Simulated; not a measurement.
Species: CH₄B, charge 0, doublet. CH4B (SMILES B[CH2], doublet).
B3LYP-D3(BJ)/def2-TZVP minimum from the program:
```xyz
6

B     -0.5522     0.5932     0.0263
H     -1.2361     0.7367     0.9931
H     -0.6880     1.3306    -0.9016
C      0.4846    -0.5206    -0.0230
H      0.5138    -1.3363     0.6935
H      1.2636    -0.5734    -0.7780
```
Charge 0, spin multiplicity 2.

Atomisation energy term by term, kcal/mol (programs: the program). UHF or UKS for unpaired electrons; spin-orbit terms are left out. Correlated methods leave the cores frozen. Rows without X2C or -DK are non-relativistic. CBS(X,Y): correlation extrapolated as X^-3, Hartree-Fock from the larger set. A bracket is a step between two methods taken in the basis named. '+ core + X2C': CCSD(T) terms for core correlation (cc-pwCVTZ) and scalar relativity (cc-pVTZ-DK). For partners of very few electrons the exact lower level stands in for a higher one.

```tsv
term	basis	kcal/mol
Hartree-Fock	cc-pVQZ	392.73
CCSD correlation	CBS(cc-pVTZ,cc-pVQZ)	89.30
(T)	CBS(cc-pVTZ,cc-pVQZ)	3.71
CCSDT(Q) - CCSD(T)	cc-pVTZ	0.13
core correlation	cc-pwCVTZ	2.09
scalar relativity	X2C, cc-pVTZ-DK	-0.23
minus zero-point energy	B3LYP-D3(BJ)/def2-TZVP, harmonic	-27.14
sum: D0		460.6
```

The step beyond CCSD(T) by other levels: CCSDT(Q) in cc-pVDZ 0.20 kcal/mol.
